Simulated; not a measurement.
Saddle point of CH$_{9}$NOSi, closed shell (CH₇NOSi ([CH3][O][SiH2][NH2]) + H₂ → SiNH₅ ([NH2][SiH3]) + CH₄O ([CH3][OH]); bonds formed: Si1–H8, O2–H7; bonds broken: Si1–O2, H7–H8), PBE0-D4/def2-TZVP structure:

```xyz
13
angstrom
Si -1.0733 0.5135 0.1735
O 0.5296 -0.1583 0.9222
C 1.6633 -0.4590 0.1248
H -1.9055 0.2881 1.3770
H -1.6614 1.5971 -0.6701
N -1.1074 -0.7169 -1.0323
H 0.4407 0.9837 1.1394
H -0.1551 1.8452 0.9050
H 2.0005 0.4246 -0.4300
H 1.4115 -1.2371 -0.5958
H 2.4667 -0.8027 0.7778
H -1.6966 -0.5898 -1.8372
H -0.9130 -1.6884 -0.8540
```

Energies are electronic, without zero-point energy. Barriers and step energies count from the start structure reached by relaxing down the imaginary mode; all methods use the PBE0-D4 structures, on which another method's saddle can fall below an end. Computed with an electronic-structure code (basis: def2-TZVPP, with def2-QZVPP for the basis limit); correlated methods freeze the cores. B3LYP uses VWN-RPA correlation. Extrapolation: Hartree–Fock as exp(−7.88 √X), correlation as X^−2.97.

```json
{"method": "SPW92", "barrier (kcal/mol)": "36.99", "step energy (kcal/mol)": "16.63"}
{"method": "PBE-D4", "barrier (kcal/mol)": "45.65", "step energy (kcal/mol)": "16.85"}
{"method": "BLYP-D4", "barrier (kcal/mol)": "51.55", "step energy (kcal/mol)": "18.84"}
{"method": "r2SCAN-D4", "barrier (kcal/mol)": "49.52", "step energy (kcal/mol)": "18.71"}
{"method": "B97M-V", "barrier (kcal/mol)": "51.50", "step energy (kcal/mol)": "17.61"}
{"method": "PBE0-D4", "barrier (kcal/mol)": "49.38", "step energy (kcal/mol)": "16.74"}
{"method": "B3LYP-D4", "barrier (kcal/mol)": "53.97", "step energy (kcal/mol)": "18.52"}
{"method": "r2SCAN0-D4", "barrier (kcal/mol)": "51.96", "step energy (kcal/mol)": "18.29"}
{"method": "BHLYP-D4", "barrier (kcal/mol)": "58.50", "step energy (kcal/mol)": "18.50"}
{"method": "CAM-B3LYP-D4", "barrier (kcal/mol)": "?", "step energy (kcal/mol)": "18.56"}
{"method": "wB97X-V", "barrier (kcal/mol)": "53.85", "step energy (kcal/mol)": "17.80"}
{"method": "wB97M-V", "barrier (kcal/mol)": "53.05", "step energy (kcal/mol)": "18.20"}
{"method": "B2PLYP", "barrier (kcal/mol)": "55.42", "step energy (kcal/mol)": "18.87"}
{"method": "PBE-QIDH", "barrier (kcal/mol)": "?", "step energy (kcal/mol)": "18.01"}
{"method": "RPA on PBE", "barrier (kcal/mol)": "54.40", "step energy (kcal/mol)": "17.49"}
{"method": "HF", "barrier (kcal/mol)": "70.79", "step energy (kcal/mol)": "17.87"}
{"method": "MP2", "barrier (kcal/mol)": "?", "step energy (kcal/mol)": "19.87"}
{"method": "CCSD", "barrier (kcal/mol)": "57.06", "step energy (kcal/mol)": "17.75"}
{"method": "CCSD(T)", "barrier (kcal/mol)": "54.76", "step energy (kcal/mol)": "18.15"}
```

Q: Fill in the withheld barriers. (To be estimated.)

A: By the calculation: MP2 54.39; CAM-B3LYP-D4 54.49; PBE-QIDH 52.88 kcal/mol. Each is the energy of the saddle less that of the start structure, by the same method.

For comparison, the barrier by CCSD(T) at an estimated basis limit (MP2 extrapolated from triple and quadruple zeta, plus CCSD(T) − MP2 in triple zeta) is 54.90 kcal/mol.

No T1 diagnostic of these runs exceeds 0.012.

Labels in which every atom is bracketed show which atoms are joined, not bond orders.

For scale, one of the runs: CCSD(T)/def2-TZVPP, 261 basis functions, launched by `dft run in.yaml --threads 4 --pin off --events-out ev --progress --plain --max-ram 9574MiB`. Time: 3.4 min of wall clock on 4 CPU threads of an Intel Xeon; the host was shared. Peak host memory: 6.3 GiB.
